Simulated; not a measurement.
The dubnium ion Db2+, 103 electrons, occupied as [Rn] 5f14 6d2 7s1. Calculated with a radial shooting solver on a logarithmic mesh with Libxc functionals: non-relativistic Kohn-Sham, PBE, spin-polarised, spherical densities, point nucleus; open shells are filled with parallel spins first (spin-orbit coupling, left out, can overturn this in heavy ions); relativity is left out, which matters for an element this heavy.

Normalised radial functions P(r) = r R(r), r in bohr:

| r | 6s down | 6p up | 7s up |
|---|---|---|---|
| 0.002735 | 0.0872 | 0.0078 | 0.0339 |
| 0.003736 | 0.1059 | 0.0138 | 0.0412 |
| 0.005145 | 0.1225 | 0.0243 | 0.0477 |
| 0.007029 | 0.1300 | 0.0410 | 0.0506 |
| 0.009679 | 0.1190 | 0.0672 | 0.0463 |
| 0.01333 | 0.0772 | 0.1036 | 0.0301 |
| 0.01821 | -0.0003 | 0.1452 | -0.0001 |
| 0.02508 | -0.1072 | 0.1789 | -0.0417 |
| 0.03426 | -0.1945 | 0.1733 | -0.0757 |
| 0.04718 | -0.1869 | 0.0898 | -0.0727 |
| 0.06497 | -0.0208 | -0.0773 | -0.0079 |
| 0.08876 | 0.2159 | -0.2326 | 0.0841 |
| 0.1222 | 0.2686 | -0.2009 | 0.1042 |
| 0.167 | -0.0412 | 0.0868 | -0.0170 |
| 0.23 | -0.3885 | 0.3466 | -0.1511 |
| 0.3167 | -0.1516 | 0.1269 | -0.0549 |
| 0.4327 | 0.4498 | -0.3838 | 0.1778 |
| 0.5958 | 0.4378 | -0.4273 | 0.1538 |
| 0.814 | -0.3634 | 0.2157 | -0.1712 |
| 1.121 | -1.0069 | 0.8630 | -0.3447 |
| 1.531 | -0.8995 | 0.9240 | -0.0738 |
| 2.109 | -0.4257 | 0.5526 | 0.4144 |
| 2.904 | -0.1091 | 0.1931 | 0.6636 |
| 3.968 | -0.0141 | 0.0377 | 0.5146 |
| 5.464 | -0.0007 | 0.0031 | 0.2157 |
| 7.465 | 0.0000 | 0.0001 | 0.0455 |
| 10.28 | 0.0000 | 0.0000 | 0.0036 |

6s down: eigenvalue -68.904 eV, 5 radial nodes at r = 0.0182, 0.0668, 0.162, 0.343, 0.718 bohr, <r> = 1.36 bohr, 90 % of the charge inside 1.92 bohr. 6p up: eigenvalue -50.192 eV, 4 radial nodes at r = 0.0568, 0.154, 0.343, 0.746 bohr, <r> = 1.51 bohr, 90 % of the charge inside 2.17 bohr. 7s up: eigenvalue -17.221 eV, 6 radial nodes at r = 0.0182, 0.0668, 0.162, 0.341, 0.700, 1.61 bohr, <r> = 3.27 bohr, 90 % of the charge inside 4.64 bohr.

Run time: the calculation behind this took 0.21 s of wall time on one thread (processor not recorded).
